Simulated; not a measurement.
Start from `O=CCBr` and change one atom or group to get `O=CCC=O`.

PBE0-D4/def2-TZVP geometries, multiplicity 1. Each molecule was computed in one conformer, which needn't be the lowest.

Scalar relativity is left out up to krypton. Spin–orbit coupling is left out; it splits and shifts lone-pair levels of the heavy atoms by tenths of an eV.

```csv
property,`O=CCBr`
"ideal-gas entropy at 298 K and 1 bar (rigid rotor, harmonic PBE0-D4/def2-TZVP) / J/(mol·K)",308
size of the dipole moment (B3LYP/def2-TZVPP) / D,1.96
size of the dipole moment (ωB97M-V/def2-TZVPP) / D,1.96
LUMO energy (ωB97M-V/def2-TZVPP) / eV,0.69
HOMO–LUMO gap (B3LYP/def2-TZVPP) / eV,5.83
HOMO energy (B3LYP/def2-TZVPP) / eV,-7.68
```

Problem. What does the change do to each property? (An estimate is asked.)

Solution. The program gave:
```json
{"property": "ideal-gas entropy at 298 K and 1 bar (rigid rotor, harmonic PBE0-D4/def2-TZVP) / J/(mol·K)", "`O=CCC=O`": "318", "shift": "10"}
{"property": "size of the dipole moment (B3LYP/def2-TZVPP) / D", "`O=CCC=O`": "2.04", "shift": "0.08"}
{"property": "size of the dipole moment (ωB97M-V/def2-TZVPP) / D", "`O=CCC=O`": "2.07", "shift": "0.11"}
{"property": "LUMO energy (ωB97M-V/def2-TZVPP) / eV", "`O=CCC=O`": "0.67", "shift": "-0.02"}
{"property": "HOMO–LUMO gap (B3LYP/def2-TZVPP) / eV", "`O=CCC=O`": "5.54", "shift": "-0.29"}
{"property": "HOMO energy (B3LYP/def2-TZVPP) / eV", "`O=CCC=O`": "-7.45", "shift": "0.23"}
```

The zero-point energy changes by 48.6 kJ/mol with +6 modes. Dipoles are sizes alone; their direction can turn. Modes under 60 cm⁻¹, often nearly free rotors, make the harmonic entropy too high.

B3LYP here is the variant with VWN-RPA as its local correlation; programs differ in this.

Positive LUMOs are unbound, so they and the gaps depend on the basis.

Wall times of runs on species here (7 to 9 atoms): PBE0-D4/def2-TZVPP single point (2 runs), 2.5 to 5.5 s each; B97M-V/def2-TZVPP single point (2 runs), 6 to 12 s each; wB97M-V/def2-TZVPP single point (2 runs), 7.5 to 15 s each; PBE0-D4/def2-TZVP relaxation (2 runs), 35 s to 2.1 min each; PBE0-D4/def2-TZVP vibrational analysis (2 runs), 68 s to 5.7 min each. They ran on 2 threads of Intel Xeon Platinum 8488C (where recorded). Some hosts were shared with other jobs. The program was a development build.
